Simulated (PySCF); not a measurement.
C₆ coefficients of unlike pairs at PBE0

Calculated with PySCF 2.14 from the dipole response of each species, C₆(A,B) = (3/π) ∫ α_A(iu) α_B(iu) du, in atomic units, from isotropic polarisabilities. For ions this is the dispersion term alone; charge-induced terms of lower order in 1/R come first.

```json
{"species": "Co⁺", "configuration": "[Ar] 3d8 (3F)", "basis": "aug-cc-pVQZ (9s8p6d4f3g2h)", "relativity": "none", "α (bohr³)": "8.787", "C₆ (like pair)": "30.80"}
{"species": "At", "configuration": "[Xe] 4f14 5d10 6s2 6p5 (2P)", "basis": "def2-TZVPPD with the def2 core potential (60 electrons) (7s6p4d2f)", "relativity": "core potential", "α (bohr³)": "40.06", "C₆ (like pair)": "494.0"}
{"species": "Xe", "configuration": "[Xe] (1S)", "basis": "x2c-QZVPPall with one added diffuse shell each of s, p, d, f type (14s10p8d5f1g)", "relativity": "spin-free X2C", "α (bohr³)": "27.63", "C₆ (like pair)": "295.0"}
{"species": "F", "configuration": "[He] 2s2 2p5 (2P)", "basis": "aug-cc-pVQZ-DK (6s5p4d3f2g)", "relativity": "spin-free X2C", "α (bohr³)": "3.751", "C₆ (like pair)": "10.11"}
```

Task: Estimate C₆ for F with Co⁺.

Result: The integral gives 17.36. The combination rule 2 C_A C_B / (C_A α_B/α_A + C_B α_A/α_B) gives 16.91 and the geometric mean 17.65.

No spin-orbit coupling is included.

The other pairs:

```tsv
pair	C₆
Xe, At	380.2
At, Co⁺	120.8
F, Xe	52.41
Xe, Co⁺	94.21
F, At	66.13
```
